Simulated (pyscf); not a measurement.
Elimination: HO–Si(OH)(OH)–O–C•(F)–F (SMILES O[Si](O)(O)O[C](F)F) → O=C•–F (SMILES O=[C]F) + HO–Si(OH)(OH)–F (SMILES O[Si](O)(O)F)

Gas phase, doublet surface, charge 0. Bonds broken: C2–F3, O4–Si5. Bonds formed: F3–Si5. Single points on ωB97X-D3(BJ)/def2-SVP structures (PySCF, gas phase).

Transition state (Å):

```xyz
11

F     -3.2228    -1.6698    -0.4448
C     -1.9351    -1.4329    -0.3579
F     -1.7218    -0.6751     1.0157
O     -1.3734    -0.6209    -1.1345
Si    -0.5533     0.5751     0.1580
O     -1.2424     1.8433    -0.6444
O      0.9015    -0.1199    -0.1613
O     -0.2546     1.2958     1.6247
H     -1.6109     1.6255    -1.5076
H      1.5728     0.1965     0.4560
H     -0.7796     2.0842     1.7975
```

One imaginary mode, 281i cm⁻¹; descent along it reached the two sides named.

```csv
bond,change,reactant side (Å),saddle,product side
C2–F3,breaks,1.339,1.583,2.7
O4–Si5,breaks,1.685,1.943,3.4
F3–Si5,forms,3.1,1.914,1.626
```

Electronic energies relative to the reactant's lowest minimum found (eV):

| level | barrier | reaction energy |
|---|---|---|
| ωB97X-D3(BJ)/def2-TZVP | 1.34 | -0.14 |
| PBE/def2-TZVP | 1.12 | -0.32 |
| r²SCAN/def2-TZVP | 1.23 | -0.14 |
| B3LYP-D3(BJ)/def2-TZVP | 1.34 | -0.28 |
| PBE0-D3(BJ)/def2-TZVP | 1.34 | -0.07 |
| M06-2X/def2-TZVP | 1.47 | -0.06 |
| ωB97M-D3(BJ)/def2-TZVP | 1.29 | -0.26 |
| HF/def2-TZVP | 1.93 | -0.24 |

With ωB97M-D3(BJ)/def2-TZVP energies and thermal terms (ideal gas, 1 atm, RRHO with modes under 100 cm⁻¹ raised to 100, one conformer, R ln 2 for chiral ones without a mode under 150 cm⁻¹), in eV:

```
T (K)   ΔH‡   ΔG‡     ΔH     ΔG
-----  ----  ----  -----  -----
298    1.27  1.34  -0.35  -0.89
600    1.24  1.42  -0.37  -1.43
900    1.22  1.52  -0.42  -1.95
1200   1.19  1.62  -0.47  -2.46
```

This is the saddle that the search found; another between the same sides may lie lower.
